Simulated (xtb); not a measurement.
xtb input (GFN2-xTB):

```bash
xtb mol.xyz --gfn 2 --sp --chrg 0 --uhf 1
```
mol.xyz:
```
16

C      2.28196835     1.28063817    -0.21378117
C      1.18477070     0.42806836    -0.04364584
C      1.34990535    -0.92263901     0.35083526
C      0.23354810    -1.71901422     0.50424576
C     -1.02162952    -1.17442250     0.26756012
C     -1.11888751     0.17495489    -0.12260561
C     -2.46528440     0.78917924    -0.38796014
N     -0.05872283     0.94805056    -0.27265012
H      3.29026681     0.92928925    -0.04807052
H      2.12209255     2.30500648    -0.51496962
H      2.34424482    -1.31100666     0.52638988
H      0.33434807    -2.75416430     0.80521673
H     -1.91757041    -1.77079659     0.37884517
H     -3.10950011     0.71239752     0.49105636
H     -2.34660301     1.83783999    -0.65018541
H     -2.97256513     0.27449079    -1.20762222
```

Output:

```
           -------------------------------------------------
          |                Calculation Setup                |
           -------------------------------------------------

           -------------------------------------------------
          |                 G F N 2 - x T B                 |
           -------------------------------------------------

        Reference                      10.1021/acs.jctc.8b01176
      * Hamiltonian:
        H0-scaling (s, p, d)           1.850000    2.230000    2.230000
        zeta-weighting                 0.500000
      * Dispersion:
        s8                             2.700000
        a1                             0.520000
        a2                             5.000000
        s9                             5.000000
      * Repulsion:
        kExp                           1.500000    1.000000
        rExp                           1.000000
      * Coulomb:
        alpha                          2.000000
        third order                    shell-resolved
        anisotropic                    true
        a3                             3.000000
        a5                             4.000000
        cn-shift                       1.200000
        cn-exp                         4.000000
        max-rad                        5.000000

          ...................................................
          :                      SETUP                      :
          :.................................................:
          :  # basis functions                  40          :
          :  # atomic orbitals                  40          :
          :  # shells                           24          :
          :  # electrons                        41          :
          :  max. iterations                   250          :
          :  Hamiltonian                  GFN2-xTB          :
          :  restarted?                      false          :
          :  GBSA solvation                  false          :
          :  PC potential                    false          :
          :  electronic temp.          300.0000000     K    :
          :  accuracy                    1.0000000          :
          :  -> integral cutoff          0.2500000E+02      :
          :  -> integral neglect         0.1000000E-07      :
          :  -> SCF convergence          0.1000000E-05 Eh   :
          :  -> wf. convergence          0.1000000E-03 e    :
          :  Broyden damping             0.4000000          :
          :  net charge                          0          :
          :  unpaired electrons                  1          :
          ...................................................

 iter      E             dE          RMSdq      gap      omega  full diag
   1    -22.2710507 -0.222711E+02  0.430E+00    2.93       0.0  T
   2    -22.2836741 -0.126233E-01  0.260E+00    2.64       1.0  T
   3    -22.2807184  0.295571E-02  0.667E-01    2.92       1.0  T
   4    -22.2839510 -0.323259E-02  0.314E-01    2.59       1.0  T
   5    -22.2852851 -0.133410E-02  0.123E-01    2.72       1.0  T
   6    -22.2855010 -0.215884E-03  0.441E-02    2.70       1.0  T
   7    -22.2855071 -0.614730E-05  0.206E-02    2.71       1.2  T
   8    -22.2855091 -0.200038E-05  0.513E-03    2.70       4.9  T
   9    -22.2855094 -0.292266E-06  0.197E-03    2.70      12.7  T
  10    -22.2855094 -0.222285E-07  0.714E-04    2.70      35.0  T
  11    -22.2855094 -0.798607E-09  0.154E-04    2.70     162.8  T

   *** convergence criteria satisfied after 11 iterations ***

         #    Occupation            Energy/Eh            Energy/eV
      -------------------------------------------------------------
         1        2.0000           -0.6538468             -17.7921
       ...           ...                  ...                  ...
        15        2.0000           -0.4553075             -12.3895
        16        2.0000           -0.4519227             -12.2974
        17        2.0000           -0.4368559             -11.8875
        18        2.0000           -0.4314765             -11.7411
        19        2.0000           -0.4132639             -11.2455
        20        2.0000           -0.3596336              -9.7861
        21        1.0000           -0.3341364              -9.0923 (HOMO)
        22                         -0.2347873              -6.3889 (LUMO)
        23                         -0.2041119              -5.5542
        24                         -0.0982266              -2.6729
        25                          0.0826441               2.2489
        26                          0.1174612               3.1963
       ...                                ...                  ...
        40                          0.6209313              16.8964
      -------------------------------------------------------------
                  HL-Gap            0.0993492 Eh            2.7034 eV
             Fermi-level           -0.3156734 Eh           -8.5899 eV

 SCC (total)                   0 d,  0 h,  0 min,  0.006 sec
 SCC setup                      ...        0 min,  0.000 sec (  1.089%)
 Dispersion                     ...        0 min,  0.000 sec (  1.019%)
 classical contributions        ...        0 min,  0.000 sec (  0.235%)
 integral evaluation            ...        0 min,  0.001 sec ( 15.144%)
 iterations                     ...        0 min,  0.003 sec ( 46.747%)
 molecular gradient             ...        0 min,  0.002 sec ( 34.428%)
 printout                       ...        0 min,  0.000 sec (  1.238%)

         :::::::::::::::::::::::::::::::::::::::::::::::::::::
         ::                     SUMMARY                     ::
         :::::::::::::::::::::::::::::::::::::::::::::::::::::
         :: total energy             -21.919646867659 Eh    ::
         :: gradient norm              0.025837247655 Eh/a0 ::
         :: HOMO-LUMO gap              2.703428816736 eV    ::
         ::.................................................::
         :: SCC energy               -22.285485771256 Eh    ::
         :: -> isotropic ES            0.010750173385 Eh    ::
         :: -> anisotropic ES          0.003851672357 Eh    ::
         :: -> anisotropic XC          0.020296228084 Eh    ::
         :: -> dispersion             -0.011792126763 Eh    ::
         :: repulsion energy           0.365838903597 Eh    ::
         :: add. restraining           0.000000000000 Eh    ::
         :: total charge               0.000000000000 e     ::
         :::::::::::::::::::::::::::::::::::::::::::::::::::::

           -------------------------------------------------
          |                Property Printout                |
           -------------------------------------------------

    * Orbital Energies and Occupations

         #    Occupation            Energy/Eh            Energy/eV
      -------------------------------------------------------------
         1        2.0000           -0.6538468             -17.7921
       ...           ...                  ...                  ...
         9        2.0000           -0.5192557             -14.1297
        10        2.0000           -0.5070157             -13.7966
        11        2.0000           -0.4964247             -13.5084
        12        2.0000           -0.4787559             -13.0276
        13        2.0000           -0.4747312             -12.9181
        14        2.0000           -0.4737194             -12.8906
        15        2.0000           -0.4553075             -12.3895
        16        2.0000           -0.4519227             -12.2974
        17        2.0000           -0.4368559             -11.8875
        18        2.0000           -0.4314765             -11.7411
        19        2.0000           -0.4132639             -11.2455
        20        2.0000           -0.3596336              -9.7861
        21        1.0000           -0.3341364              -9.0923 (HOMO)
        22                         -0.2347873              -6.3889 (LUMO)
        23                         -0.2041119              -5.5542
        24                         -0.0982266              -2.6729
        25                          0.0826441               2.2489
        26                          0.1174612               3.1963
        27                          0.1360287               3.7015
        28                          0.1471473               4.0041
        29                          0.1653096               4.4983
        30                          0.1819919               4.9523
        31                          0.2041955               5.5564
        32                          0.2147010               5.8423
       ...                                ...                  ...
        40                          0.6209313              16.8964
      -------------------------------------------------------------
                  HL-Gap            0.0993492 Eh            2.7034 eV
             Fermi-level           -0.3156734 Eh           -8.5899 eV

     #   Z          covCN         q      C6AA      α(0)
     1   6 C        2.849    -0.093    30.331     9.026
     2   6 C        2.929     0.097    25.841     8.337
     3   6 C        2.917    -0.043    29.065     8.841
     4   6 C        2.915    -0.016    28.418     8.742
     5   6 C        2.915    -0.049    29.220     8.864
     6   6 C        2.926     0.107    25.628     8.302
     7   6 C        3.758    -0.117    22.792     6.807
     8   7 N        1.846    -0.251    27.395     7.757
     9   1 H        0.926     0.045     2.378     2.412
    10   1 H        0.926     0.063     2.163     2.300
    11   1 H        0.925     0.034     2.530     2.487
    12   1 H        0.925     0.030     2.591     2.517
    13   1 H        0.925     0.031     2.573     2.508
    14   1 H        0.924     0.049     2.332     2.388
    15   1 H        0.925     0.063     2.166     2.301
    16   1 H        0.924     0.050     2.323     2.383

 Mol. C6AA /au·bohr⁶  :       2924.454215
 Mol. C8AA /au·bohr⁸  :      69610.603461
 Mol. α(0) /au        :         85.971571

Wiberg/Mayer (AO) data.
largest (>0.10) Wiberg bond orders for each atom

 ---------------------------------------------------------------------------
     #   Z sym  total        # sym  WBO       # sym  WBO       # sym  WBO
 ---------------------------------------------------------------------------
     1   6 C    3.692 --     2 C    1.419     9 H    0.981    10 H    0.980
     2   6 C    3.983 --     1 C    1.419     3 C    1.239     8 N    1.235
     3   6 C    3.964 --     4 C    1.491     2 C    1.239    11 H    0.969
     4   6 C    3.992 --     3 C    1.491     5 C    1.415    12 H    0.969
     5   6 C    3.961 --     4 C    1.415     6 C    1.318    13 H    0.971
     6   6 C    3.977 --     8 N    1.504     5 C    1.318     7 C    1.021
     7   6 C    3.994 --     6 C    1.021    15 H    0.984    14 H    0.971
                            16 H    0.970
     8   7 N    3.038 --     6 C    1.504     2 C    1.235
     9   1 H    0.997 --     1 C    0.981
    10   1 H    0.996 --     1 C    0.980
    11   1 H    0.998 --     3 C    0.969
    12   1 H    0.998 --     4 C    0.969
    13   1 H    0.999 --     5 C    0.971
    14   1 H    0.996 --     7 C    0.971
    15   1 H    0.996 --     7 C    0.984
    16   1 H    0.996 --     7 C    0.970
 ---------------------------------------------------------------------------

Topologies differ in total number of bonds
Writing topology from bond orders to xtbtopo.mol

molecular dipole:
                 x           y           z       tot (Debye)
 q only:       -0.113      -0.176       0.041
   full:       -0.096      -0.613       0.165       1.631
molecular quadrupole (traceless):
                xx          xy          yy          xz          yz          zz
 q only:        3.653      -0.004      -1.012       0.436      -0.514      -2.641
Note: The following floating-point exceptions are signalling: IEEE_UNDERFLOW_FLAG IEEE_DENORMAL
normal termination of xtb
  q+dip:        6.066       0.533      -0.601       0.654      -1.485      -5.465
   full:        4.857       0.268      -2.048       0.451      -0.231      -2.809

           -------------------------------------------------
          | TOTAL ENERGY              -21.919646867659 Eh   |
          | GRADIENT NORM               0.025837247655 Eh/α |
          | HOMO-LUMO GAP               2.703428816736 eV   |
           -------------------------------------------------

------------------------------------------------------------------------
------------------------------------------------------------------------
 total:
 SCF:
```
